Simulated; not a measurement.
Geometry optimisation, RKS r2SCAN/STO-3G.

Input file:

```yaml
crystal:
  periodic: [false, false, false]
  atoms:
    - { symbol: C, position_ang: [-1.7006, -0.6481, 0.8138] }
    - { symbol: "N", position_ang: [-0.453, -0.3284, 1.4125] }
    - { symbol: B, position_ang: [0.598, -0.1833, 0.3207] }
    - { symbol: C, position_ang: [1.1859, -1.4488, -0.4925] }
    - { symbol: O, position_ang: [1.3354, 1.0926, 0.1426] }
    - { symbol: C, position_ang: [0.6611, 1.8666, -0.824] }
    - { symbol: H, position_ang: [-2.0044, 0.1909, 0.0757] }
    - { symbol: H, position_ang: [-1.7029, -1.5783, 0.2944] }
    - { symbol: H, position_ang: [-2.5221, -0.6176, 1.6369] }
    - { symbol: H, position_ang: [-0.5218, 0.5971, 1.9264] }
    - { symbol: H, position_ang: [1.9528, -1.1829, -1.124] }
    - { symbol: H, position_ang: [0.2988, -1.8297, -1.1002] }
    - { symbol: H, position_ang: [1.3864, -2.2274, 0.1987] }
    - { symbol: H, position_ang: [0.6283, 1.3409, -1.7906] }
    - { symbol: H, position_ang: [-0.3765, 2.0921, -0.5003] }
    - { symbol: H, position_ang: [1.2117, 2.8416, -0.9457] }
basis:
  gaussian: { orbitals: STO-3G }
hamiltonian:
  xc: r2scan
relax:
  f_tol: 0.015
  max_steps: 40
```

Launched with:

```bash
$ dft run input.yaml --threads 1 --pin off --max-ram 2048MiB --backend cpu --events-out ev --progress --plain --runs-dir out
```

Q: Where does it end, and by what steps?

A: It converged. Limits of this set-up: minimal basis. After 15 steps the energy has fallen by 2.271 eV; H10 moved furthest, 1.70 Å.

| step | energy less start (eV) | largest force component (eV/Å) | accepted |
| --- | --- | --- | --- |
| 0 | 0.0000 | 5.905 | yes |
| 1 | -0.9562 | 1.463 | yes |
| 2 | -1.2381 | 1.220 | yes |
| 3 | -1.4135 | 1.081 | yes |
| 4 | -1.5893 | 0.934 | yes |
| 5 | -1.7485 | 0.961 | yes |
| 6 | -1.9098 | 0.638 | yes |
| 7 | -2.0343 | 0.468 | yes |
| 8 | -2.1373 | 0.430 | yes |
| 9 | -2.1964 | 0.159 | yes |
| 10 | -2.2284 | 0.159 | yes |
| 11 | -2.2481 | 0.317 | yes |
| 12 | -2.2577 | 0.338 | yes |
| 13 | -2.2693 | 0.071 | yes |
| 14 | -2.2704 | 0.035 | yes |
| 15 | -2.2709 | 0.011 | yes |

```xyz
16
Properties=species:S:1:pos:R:3
C -1.764 -0.863 0.825
N -0.783 0.132 0.330
B 0.496 -0.150 -0.205
C 1.030 -1.640 -0.342
O 1.370 0.834 -0.647
C 0.906 2.217 -0.533
H -2.714 -0.811 0.259
H -1.340 -1.871 0.706
H -1.996 -0.704 1.896
H -1.137 1.105 0.420
H 2.038 -1.656 -0.775
H 0.385 -2.251 -0.988
H 1.081 -2.150 0.631
H -0.004 2.409 -1.140
H 0.691 2.507 0.518
H 1.717 2.868 -0.911
```

Time of the run: 68 s on 1 thread of Intel(R) Xeon(R) Platinum 8488C (Sapphire Rapids), with other jobs on the host, peak memory 0.21 GiB.
